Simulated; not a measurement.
Results at the PBE0-D4/def2-TZVP geometry: LUMO energy (PBE0/def2-TZVPP) 1.15 eV; HOMO energy (ωB97M-V/def2-TZVPP) -8.49 eV; LUMO energy (B3LYP/def2-TZVPP) 0.82 eV.

Each molecule was computed in one conformer, which needn't be the lowest.

(1) Which molecule gave them?
A. `C(=C/c1ccccc1)/c1ccccc1`
B. `Nc1cccc(O)c1`
C. `CN(C)CN(C)C`
D. `Cc1cc(C)cc(C)c1`

Results:

(1) C. The others give `C(=C/c1ccccc1)/c1ccccc1`: -1.31, -8.19, -1.46; `Cc1cc(C)cc(C)c1`: 0.03, -8.77, -0.17; `Nc1cccc(O)c1`: 0.13, -7.93, -0.07.

B3LYP here is the variant with VWN-RPA as its local correlation; programs differ in this.

Wall time of a run on species here: PBE0-D4/def2-TZVP vibrational analysis, 3.2 min. It ran on one NVIDIA H100 GPU, with 2 threads of AMD EPYC 7R13. Shared host and GPU; development build.
